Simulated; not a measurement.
Consider the formal exchange of groups at a Ge–C bond: `[CH3][GeH2][C](=N)Cl` + `C=[Se]` → `[CH3][GeH2][CH]=[Se]` + `N=CCl`.

Gas-phase electronic energies from the program, PBE0-D4/def2-TZVP geometries. CCSD(T)/CBS is the MP2 limit (def2-TZVPP, def2-QZVPP) plus CCSD(T) − MP2 in def2-TZVPP, frozen cores. This one scheme is used for every species. DFT in def2-TZVPP. B3LYP here is the variant with VWN-RPA as its local correlation; programs differ in this. For Ge, Se outer-core shells are correlated without core-valence functions, which leaves a few kJ/mol of doubt a bond. Scalar relativity is left out up to krypton. Each species was taken in one conformer, which may not be the lowest.

```csv
level,ΔE (kJ/mol)
r2SCAN-D4,-3.0
PBE0-D4,-4.6
B3LYP-D4,-2.1
ωB97M-V,-2.0
r2SCAN,-3.3
B3LYP,-2.8
HF/def2-TZVPP,-5.5
CCSD/def2-TZVPP,-4.1
```

(1) What does CCSD(T)/CBS give? (Best estimate.)

Largest T1 diagnostic among the species: 0.015.

Results:

(1) The calculation gave: -3.0 kJ/mol. The listed levels differ from it by 0.0, -1.6, 0.9, 1.0, -0.3, 0.2, -2.5, -1.1 kJ/mol.

CCSD(T)/CBS has its own doubt, a few kJ/mol and more with outer-core shells, so smaller differences from it don't rank the levels.

Wall-clock times of runs on species here (4 to 11 atoms): PBE0-D4/def2-TZVPP single point (4 runs), 0.55 to 4.3 s each; CCSD(T)/def2-TZVPP single point (4 runs), 3 s to 5.4 min each. They ran on 2 to 4 threads of Arm Neoverse V1 or Arm Neoverse V2. The hosts were shared with other jobs. The program was a development build.
